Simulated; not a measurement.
Reaction (formal exchange of groups at the Se–C bond): `CC(F)(F)[SeH]` + `FBF` → `FB(F)[SeH]` + `CC(F)F`

Gas-phase electronic energies from the program, PBE0-D4/def2-TZVP geometries. CCSD(T)/CBS is the MP2 limit (def2-TZVPP, def2-QZVPP) plus CCSD(T) − MP2 in def2-TZVPP, frozen cores. This one scheme is used for every species. Functionals use def2-TZVPP. For Se outer-core shells are correlated without core-valence functions, which leaves a few kJ/mol of doubt a bond. Scalar relativity is left out up to krypton. One conformer a species, not always the lowest.

`CC(F)(F)[SeH]`:

```xyz
9

C    -0.728   -0.650   -0.116
C     0.651   -0.067   -0.025
F     1.467   -0.651   -0.935
F     1.178   -0.327    1.194
Se    0.765    1.870   -0.405
H    -1.381   -0.184    0.621
H    -0.666   -1.722    0.086
H    -1.136   -0.485   -1.111
H    -0.149    2.217    0.691
```

`FBF`:

Cartesian coordinates in Å:
```
F 0.862 -0.910 0.319
B -0.011 0.004 -0.038
F -0.501 0.789 0.894
H -0.350 0.117 -1.175
```

`FB(F)[SeH]`:

```xyz
5

F    -0.600   -1.738   -0.178
B     0.018   -0.594    0.033
F     1.231   -0.622    0.544
Se   -0.888    1.062   -0.419
H     0.239    1.893    0.019
```

`CC(F)F`:

```xyz
8

C     0.653   -0.419    0.119
C    -0.632    0.323   -0.077
F    -0.818    0.604   -1.395
F    -0.594    1.513    0.581
H     1.482    0.184   -0.254
H     0.622   -1.364   -0.425
H     0.804   -0.624    1.179
H    -1.517   -0.218    0.272
```

```
             level  ΔE (kcal/mol)  difference from CCSD(T)/CBS
       LDA (SPW92)          -24.8                         -0.2
        r2SCAN0-D4          -26.2                         -1.6
           ωB97X-V          -24.6                          0.0
           ωB97M-V          -24.4                          0.2
            B2PLYP          -25.2                         -0.6
RPA@PBE/def2-TZVPP          -23.9                          0.7
      MP2/def2-SVP          -26.7                         -2.1
   CCSD/def2-TZVPP          -25.5                         -0.9
CCSD(T)/def2-TZVPP          -24.9                         -0.3
SCS-MP2/def2-QZVPP          -24.4                          0.2
       CCSD(T)/CBS          -24.6                            0
```

What do rigid-rotor, harmonic-oscillator terms from PBE0-D4/def2-TZVP frequencies (298.15 K, 1 bar) make of the CCSD(T)/CBS value? (Best estimate.)

The program gave: ΔZPE = +2.0 kcal/mol, ΔH = -22.9 kcal/mol, ΔS = 6 J/(mol·K), ΔG = -23.3 kcal/mol.

Largest T1 diagnostic among the species: 0.013.

From BLYP to BHLYP (50 % exact exchange), in def2-TZVPP and without D4, ΔE moves by −2.0 kcal/mol. Leaving LDA and LC-ωPBE aside and taking each functional with its dispersion term where it has one, the values, not all of them listed here, spread over 3.3 kcal/mol, from PBE-QIDH to BLYP-D4. The D4 term adds +1.1 kcal/mol with B3LYP and +0.6 kcal/mol with PBE0; it sums over pairs of atoms, weighted by their polarisabilities, and B3LYP, whose exchange is more repulsive, gets the larger term.

B3LYP here is the variant with VWN-RPA as its local correlation; programs differ in this.

CCSD(T)/CBS has its own doubt, a few kJ/mol and more with outer-core shells, so smaller differences from it don't rank the levels.

Wall-clock times of runs on species here (4 to 9 atoms): BLYP-D4/def2-TZVPP single point (4 runs), 0.55 to 1.8 s each; PBE0-D4/def2-TZVPP single point (4 runs), 0.6 to 2.9 s each; B97M-V/def2-TZVPP single point (4 runs), 2.4 to 8 s each; wB97M-V/def2-TZVPP single point (4 runs), 2.9 to 9 s each; CCSD(T)/def2-TZVPP single point (4 runs), 4.1 to 83 s each; PBE0-D4/def2-TZVP vibrational analysis (4 runs), 14 to 87 s each. They ran on 2 to 4 threads of Intel Xeon Platinum 8581C (where recorded). Some hosts were shared, so the times are rough. The program was a development build.
